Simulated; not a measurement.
Reactions of C₂H₈GeOSe, SMILES `C[O][GeH]([CH3])[SeH]`.

Program: an electronic-structure code. Geometries: PBE0-D4/def2-TZVP. ΔE: electronic, gas phase. CCSD(T)/CBS is the MP2 limit (def2-TZVPP, def2-QZVPP) plus CCSD(T) − MP2 in def2-TZVPP, frozen cores. This one scheme is used for every species, atoms too. Functionals use def2-TZVPP. No spin–orbit coupling; open shells (•) take unrestricted orbitals. Spin–orbit coupling would lower the free atoms: a little for C, O; clearly for Ge, Se. Elements past krypton have def2 core potentials. For Ge, Se, Zr outer-core shells are correlated without core-valence functions, so the limit isn't a true one: a few kJ/mol of doubt a bond, and 10 to 20 or more in all where bonds break to atoms. Scalar relativity is left out up to krypton. One conformer a species, not always the lowest.

```csv
reaction,r2SCAN-D4 (kcal/mol),HF/CBS(def2) (kcal/mol),CCSD(T)/CBS(def2) (kcal/mol)
`C[O][GeH]([CH3])[SeH]` → `[CH2]` (triplet) + `[CH3][GeH]([OH])[SeH]`,85.2,56.4,90.2
`C[O][GeH]([CH3])[SeH]` + `F[SiH2]O[SiH3]` → `F[SiH]([SeH])O[SiH3]` + `C[O][GeH2][CH3]`,0.6,2.1,1.0
`C[O][GeH]([CH3])[SeH]` + H₂S → `C[O][GeH]([CH3])[SH]` + H₂Se,2.0,2.0,2.6
`C[O][GeH]([CH3])[SeH]` + `C[NH][GeH]([Cl])[Cl]` → `[CH3][GeH]([Cl])[SeH]` + `C[NH][GeH]([Cl])[O]C`,-1.1,-2.3,-1.5
`C[O][GeH]([CH3])[SeH]` + H–F → `[CH3][GeH]([F])[SeH]` + CH₃OH,-8.6,-12.2,-6.2
`C[O][GeH]([CH3])[SeH]` + `[CH3][Zr]([F])([F])[F]` → `C[O][GeH]([F])[SeH]` + `[CH3][Zr]([CH3])([F])[F]`,36.7,34.7,37.1
`C[O][GeH]([CH3])[SeH]` → 2 C• + Ge• + 8 H• + O• + Se•,1074.7,774.5,1075.9
`C[O][GeH]([CH3])[SeH]` + `[OH][Al]([F])[SiH3]` → `C[O][GeH]([CH3])[SiH3]` + `[OH][Al]([F])[SeH]`,-11.2,-11.4,-11.2
`C[O][GeH]([CH3])[SeH]` + H₂ → `C[O][GeH2][SeH]` + CH₄,-7.2,-13.0,-6.3
`C[O][GeH]([CH3])[SeH]` + `N[SiH2]C(Cl)Cl` → `C[O][GeH]([Cl])[SeH]` + `CC(Cl)[SiH2]N`,-28.3,-31.8,-27.3
```

Largest T1 diagnostic: 0.017, for `[CH3][Zr]([F])([F])[F]`.

Wall-clock times of runs on species here (2 to 15 atoms): PBE0-D4/def2-TZVPP single point (27 runs), 0.05 to 15 s each on 2 to 4 threads, plus one NVIDIA H100 GPU for 3 of the runs; PBE0-D4/def2-TZVP vibrational analysis (18 runs), 0.15 s to 6 min each on 2 to 4 threads, plus one NVIDIA H100 GPU for one of the runs. They ran on various AMD EPYC, Arm Neoverse and Intel Xeon processors (where recorded). Some hosts and some GPUs were shared, so the times are rough. The program was a development build.
